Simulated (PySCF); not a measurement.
Compound: 1,5-dichloropentane, C5H10Cl2.
SMILES: `ClCCCCCCl`

A linear-response calculation (PySCF, def2-SVPD basis, gas phase, vertical, core orbitals frozen in the response) gave these numbers; the functional is withheld.

Orbital energies (eV): HOMO-3 -10.52, HOMO-2 -10.39, HOMO-1 -10.34, HOMO -10.27, LUMO 2.16, LUMO+1 2.27, LUMO+2 2.40.

```json
{"state": "S1", "E (eV)": "7.44", "f": "0.0027", "main configurations (H = HOMO, L = LUMO)": "H-1→L (18%), H→L (13%), H-1→L+2 (10%)"}
{"state": "S2", "E (eV)": "7.44", "f": "0.0028", "main configurations (H = HOMO, L = LUMO)": "H-1→L (18%), H→L (13%), H-1→L+2 (11%)"}
{"state": "S3", "E (eV)": "7.55", "f": "0.0005", "main configurations (H = HOMO, L = LUMO)": "H-2→L (26%), H-3→L+2 (20%), H-3→L+1 (18%)"}
{"state": "S4", "E (eV)": "7.55", "f": "0.0073", "main configurations (H = HOMO, L = LUMO)": "H-3→L (34%), H-2→L+2 (15%), H-2→L+1 (14%)"}
{"state": "S5", "E (eV)": "8.46", "f": "0.032", "main configurations (H = HOMO, L = LUMO)": "H-1→L+3 (25%), H→L+2 (18%), H→L+1 (15%)"}
{"state": "S6", "E (eV)": "8.47", "f": "0.012", "main configurations (H = HOMO, L = LUMO)": "H-1→L+2 (21%), H→L+3 (18%), H-1→L+1 (17%)"}
```

Triplets (Tamm–Dancoff): T1 6.80 eV, H-1→L (13%), H→L (13%), H-1→L+2 (13%); T2 6.80 eV, H-1→L (21%), H-1→L+2 (8%); T3 6.88 eV, H-2→L (20%), H-3→L+2 (20%), H-3→L+1 (17%); T4 6.89 eV, H-3→L (32%), H-2→L+2 (12%), H-2→L+1 (11%).

Vertical ionisation energy by ΔSCF with the same functional: 10.62 eV. Mean static polarisability: 89.4 au.

Question: Which of these was used?
A. PBE0
B. PBE
C. wB97X-D
D. HF

Answer: C. wB97X-D is range-separated, 22% exact exchange at short range and 100% at long range (ω = 0.2 bohr⁻¹). In this run −ε(HOMO) = 10.27 eV differs from the ΔSCF value by -0.35 eV, and S1 differs from the orbital gap of 12.43 eV by -5.00 eV. The ratio −ε(HOMO)/IP is 0.97. Usual ranges for neutral molecules in this basis: 0.89 to 0.99 with wB97X-D, 0.5 to 0.7 with PBE, 0.7 to 0.83 with PBE0; Hartree–Fock can't fall below 1, since the ion's relaxation only lowers the ΔSCF value. The other options: PBE, a GGA without exact exchange; HF, time-dependent Hartree–Fock, 100% exact exchange; PBE0, a global hybrid with 25% exact exchange.

Computed, not measured: TDDFT wB97X-D/def2-SVPD, vertical, gas phase, core orbitals frozen in the response (PySCF 2.14.0, density-fitted response routines). One conformer (not necessarily the lowest) at the PBE0-D3(BJ)/def2-SVP geometry, without solvent, vibrations or thermal averaging.

Conformer computed: `[Cl:1][CH2:2][CH2:3][CH2:4][CH2:5][CH2:6][Cl:7]`: Cl1–C2–C3–C4 -64°, C2–C3–C4–C5 179°, C3–C4–C5–C6 179°, C4–C5–C6–Cl7 -65°.

Time and hardware: the TDDFT wB97X-D/def2-SVPD run behind this (17 atoms in its input) needed 2.6 min of wall time on one thread (processor not recorded).
